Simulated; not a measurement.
Values are calculated unless marked as measured or tabulated.
Question: Level of theory: non-relativistic Kohn-Sham, LDA (Slater exchange, VWN5 correlation), spin-polarised, spherical densities, point nucleus; open shells are filled with parallel spins first (spin-orbit coupling, left out, can overturn this in heavy ions) (a radial shooting solver on a logarithmic mesh with Libxc functionals). Response by self-consistent Sternheimer equations with the Hartree and adiabatic LDA kernel. For heavy and open-shell atoms this level of theory can miss by tens of per cent. Rank Cu, Pa, P3+, Ta (NIST ground configurations) by static dipole polarisability, largest first.

Answer: Pa 230.6, Ta 101.3, Cu 41.50, P3+ 6.485 bohr^3.

Timing: 4 timed runs behind this needed 0.39 to 2.7 s of wall time each, on one thread (processor not recorded).
